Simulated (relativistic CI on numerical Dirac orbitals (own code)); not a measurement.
Radial Dirac CI calculation of Bk.

Command:

```sh
python run_levels.py task.json out
```

Input:

```
atom Bk  Z=97  charge=0  electrons=97
nucleus A=247  rms_radius_fm=5.8153
hamiltonian dirac-coulomb  breit=on  qed=on  c_scale=1
orbitals kli  potential=per-configuration
slater_scale -1
correlation none
mixing on
grid step=0.0125 r_max=323.6
scf mixing=0.4 start=green max_iterations=81 tolerance=2e-08 node_fill=0.05
configurations
  [Rn] 5f9 7s2
  [Rn] 5f10 7s
  [Rn] 5f11
end
```

Output:

```
SCF 1: [Rn] 5f9 7s2
 iter      energy (Ha)   residual   last orbital (Ha)
    1    -32162.411807   2.09e+00     -0.26720
    2    -32154.852498   2.41e+00     -0.18554
    3    -32181.076677   8.48e-01     -0.41090
    4    -32183.124693   3.78e-01     -0.40058
    5    -32183.392251   3.32e-01     -0.33162
    6    -32183.455487   1.91e-01     -0.29315
    7    -32183.455923   1.89e-01     -0.29201
    8    -32183.466736   1.20e-01     -0.24980
    9    -32183.469197   9.46e-02     -0.22925
   10    -32183.469449   1.12e-01     -0.20911
   11    -32183.465654   1.38e-01     -0.19338
   12    -32183.465661   1.38e-01     -0.19347
   13    -32183.465623   1.38e-01     -0.19334
   14    -32183.465847   1.37e-01     -0.19432
   15    -32183.467078   1.12e-01     -0.20936
   16    -32183.467091   1.13e-01     -0.20830
   17    -32183.429952   1.28e-01     -0.36174
   18    -32183.458068   5.36e-02     -0.37186
   19    -32183.464985   2.71e-02     -0.37864
   20    -32183.466822   1.80e-02     -0.38316
   21    -32183.455997   5.00e-02     -0.37199
   22    -32183.462409   2.79e-02     -0.37381
   23    -32183.455786   5.83e-02     -0.37779
   24    -32183.466169   2.25e-02     -0.37438
   25    -32183.463398   3.14e-02     -0.37333
   26    -32183.465675   5.57e-03     -0.37516
   27    -32183.466070   1.45e-03     -0.37607
   28    -32183.466322   4.91e-04     -0.37576
      ... 59 steps not shown
SCF 3: [Rn] 5f11
 iter      energy (Ha)   residual   last orbital (Ha)
   17    -32183.018137   5.11e-03     -0.75941
   18    -32183.017971   6.50e-03     -0.75928
   19    -32183.017909   6.98e-03     -0.75925
   20    -32183.018002   6.23e-03     -0.75932
   21    -32183.017987   6.36e-03     -0.75931
   22    -32183.018343   3.25e-03     -0.75967
   23    -32183.018673   1.28e-04     -0.76005
   24    -32183.018686   2.15e-06     -0.76007
   25    -32183.018687   7.88e-06     -0.76007
   26    -32183.018686   1.49e-06     -0.76007
   27    -32183.018686   1.05e-07     -0.76007
   28    -32183.018686   1.17e-08     -0.76007
orbital energies (Ha): 5d3/2 -4.9065  5d5/2 -4.4848  6s -2.2178  6p1/2 -1.4474  6p3/2 -1.0021  5f5/2 -0.3908  5f7/2 -0.3386  7s -0.3758
configuration averages (Ha): Dirac-Coulomb, Breit, QED
  5f9 7s2                     -32183.466387   45.690711   32.526105
  5f10 7s                     -32183.294061   45.687994   32.524958
  5f11                        -32183.018686   45.686363   32.524128
levels: no., configuration, term, J, E (cm-1), weight
   1 5f9 7s2                2F*  7/2              0.0  0.99
   2 5f9 7s2                2D*  5/2            124.6  0.60
   3 5f9 7s2                2F*  5/2           5578.1  0.59
   4 5f9 7s2                2D*  3/2           6634.1  0.95
   5 5f9 7s2                2H*  11/2         20286.7  0.99
   6 5f9 7s2                2H*  9/2          22321.1  0.53
   7 5f9 7s2                2P*  3/2          24357.3  0.94
   8 5f9 7s2                2P*  1/2          25638.5  0.99
   9 5f9 7s2                2G*  7/2          26960.2  0.87
  10 5f9 7s2                2G*  9/2          27703.6  0.54
  11 5f9 7s2                2F*  5/2          29502.0  0.97
  12 5f10 7s                2S   1/2          30578.7  0.99
  13 5f9 7s2                2F*  7/2          31231.5  0.83
  14 5f9 7s2                2D*  5/2          34568.4  0.80
lowest total energy -32105.608415 Ha
end: converged
```

Against the reference input this run has: Slater scale -1. The reference run ends at -32105.484383 Ha with Breit and QED terms. The iteration limit was 81 against 150. This setting is bad on purpose; its numbers may not be properties of the ion.

With so few configurations and no correlation, terms lie too far apart (by 10 to 50 % or more near neutrality), their order can be wrong, and levels of other configurations are missing. Terms and fine structure of an open d or f shell near neutrality can be off by tens of per cent either way.
